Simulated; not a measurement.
Fe(PH3)2(CO)3 (C3H6FeO3P2). Charge 0, multiplicity 1. Geometry r2SCAN-D4/def2-SVP.

```xyz
15

Fe   -0.0007   -0.0031   -0.0016
P     1.8656   -0.0287    1.1095
H     2.4700   -1.2731    1.4425
H     1.9205    0.5628    2.4024
H     3.0172    0.6025    0.5617
P    -1.8653    0.0345   -1.1144
H    -3.0467    0.5205   -0.4878
H    -2.4047   -1.1791   -1.6253
H    -1.9537    0.8012   -2.3098
C    -0.7479   -1.0325    1.2251
O    -1.2396   -1.7085    2.0325
C     0.8147   -0.7388   -1.3864
O     1.3532   -1.2224   -2.2957
C    -0.0686    1.7545    0.1655
O    -0.1141    2.9101    0.2816
```

The restricted singlet is unstable towards broken spin symmetry in Hartree–Fock (as tested in another run); at HF/STO-3G this wasn't settled.

Task: Estimate the orbital energies around the gap (eV) with HF/STO-3G, LDA (SPW92)/def2-TZVP, PBE0-D4/def2-SVP, PBE0-D4/def2-TZVPD, ωB97X-V/def2-TZVP.

Result: 
```csv
orbital,HF/STO-3G,LDA (SPW92)/def2-TZVP,PBE0-D4/def2-SVP,PBE0-D4/def2-TZVPD,ωB97X-V/def2-TZVP
HOMO−9,-12.83,-10.18,-11.50,-11.61,-14.11
HOMO−8,-12.83,-10.17,-11.50,-11.61,-14.11
HOMO−7,-12.63,-9.91,-11.23,-11.40,-13.87
HOMO−6,-12.62,-9.91,-11.22,-11.39,-13.87
HOMO−5,-10.69,-9.41,-10.17,-10.34,-12.68
HOMO−4,-10.21,-8.30,-9.23,-9.34,-11.55
HOMO−3,-8.22,-6.43,-7.39,-7.69,-9.93
HOMO−2,-8.21,-6.42,-7.38,-7.68,-9.92
HOMO−1,-3.09,-5.37,-6.00,-6.27,-8.39
HOMO,-3.07,-5.36,-5.99,-6.25,-8.37
LUMO,7.31,-2.41,-0.49,-1.01,1.40
LUMO+1,8.24,-1.61,-0.16,-0.55,1.80
LUMO+2,8.58,-1.56,-0.15,-0.45,1.90
LUMO+3,8.60,-1.56,-0.14,-0.45,1.90
LUMO+4,10.66,-1.14,0.35,0.05,2.24
LUMO+5,10.67,-0.99,0.63,0.10,2.43
```

Cost: 5 timed runs behind this (inputs of 15 atoms) took 1.8 to 48 s of wall time each (median 8 s), on 4 threads of Arm Neoverse N1. For example: PBE0-D4/def2-SVP single point, 8 s; PBE0-D4/def2-TZVPD single point, 37 s; wB97X-V/def2-TZVP single point, 48 s. Launch command: `dft run in.yaml --threads 4 --pin off --events-out ev --progress --plain --max-ram 8704MiB`. Each time covers all that its run computed. The hosts were shared with other jobs. The program was a development build.
